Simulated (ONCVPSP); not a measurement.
# Pseudopotential generation for tungsten: ONCV, PBE, scalar-relativistic.

| Item | Value |
| --- | --- |
| Element | W |
| Generator | ONCVPSP 4.0.1 |
| Type | optimised norm-conserving Vanderbilt (ONCV) |
| Functional | PBE |
| Relativity | scalar-relativistic |
| Frozen core | [Kr] 4d10 4f14 |
| Valence charge | 14 |
| Reference configuration | 5s2 5p6 5d4 6s2 |
| Partial waves | 5s+6s: rc 1.75 bohr, ncon 5, nbas 8, qcut 5.4 1/bohr, 3 projectors, debl 0.8 Ha; 5p: rc 1.90 bohr, ncon 3, nbas 7, qcut 7.4 1/bohr, 3 projectors, debl 2.3 Ha; 5d: rc 2.25 bohr, ncon 3, nbas 8, qcut 6 1/bohr, 1 projector |
| Local potential | polynomial inside 1.55 bohr (lpopt 2, dvloc0 1 Ha) |
| Core correction | Teter function, fcfact 5.25, rcfact 1.45 |

All-electron outer shells of the reference configuration (PBE, scalar-relativistic, ld1.x):

```json
{"shell": "5s", "level (eV)": "-79.07", "outermost node (bohr)": "0.53", "outermost maximum (bohr)": "0.96"}
{"shell": "5p", "level (eV)": "-43.20", "outermost node (bohr)": "0.57", "outermost maximum (bohr)": "1.09"}
{"shell": "4f", "level (eV)": "-33.21", "outermost node (bohr)": "–", "outermost maximum (bohr)": "0.43"}
{"shell": "6s", "level (eV)": "-5.71", "outermost node (bohr)": "1.28", "outermost maximum (bohr)": "2.67"}
{"shell": "5d", "level (eV)": "-4.48", "outermost node (bohr)": "0.63", "outermost maximum (bohr)": "1.49"}
```

Calculated quality:

* Cutoffs needed: 40 Ha and 54 Ha (the cutoffs (Ha) at which the residual kinetic energy of the hardest occupied pseudo-wave falls to 1 and 0.1 mHa per electron)
* Ghost test: ghosts flagged at negative energy: s at -4605.6 eV; GHOST(+) flags only above 600 eV; a true bound ghost makes a file unfit for plane-wave use
* Configuration tests: 1 of 4 tests not solved or not reliable
* rms error of d²Exc/dni dnj: 6.39 mHa without and 1.63 mHa with the model core

Generation and tests took about 5.8 s on one core of a shared server CPU.
